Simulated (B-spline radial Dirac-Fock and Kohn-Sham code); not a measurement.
Subshell photoionisation cross sections of Th⁴⁺ against photon energy

System: Th⁴⁺ in the configuration [Xe] 4f14 5d10 6s2 6p6.

Level of theory: the independent-particle Dirac-Slater model, thresholds from Dirac-Fock; a radial atomic solver. Values are in kb per electron; a dash marks an energy below the computed threshold. Values for outer subshells far above threshold carry numerical ripple of a few per cent.

```tsv
hν (eV)	3p3/2	4s	4p1/2	4d3/2	4d5/2
798	–	–	–	55.3	62.4
1253.6	–	–	13.2	45.7	47.2
2000	–	9.93	10.5	24.3	23.6
2090	–	9.40	10.1	22.5	21.8
3550	–	4.49	5.58	7.82	7.20
8047.8	5.43	1.16	1.49	0.977	0.843
9251.7	4.03	0.902	1.14	0.656	0.560
12000	2.26	0.553	0.679	0.301	0.251
40000	0.0993	0.0481	0.0424	0.00544	0.00403
```

At 40000 eV the multipoles beyond E1 give 11.8 % of 3p3/2, 1.0 % of 4s, 8.7 % of 4p1/2, 24.8 % of 4d3/2, 26.6 % of 4d5/2.
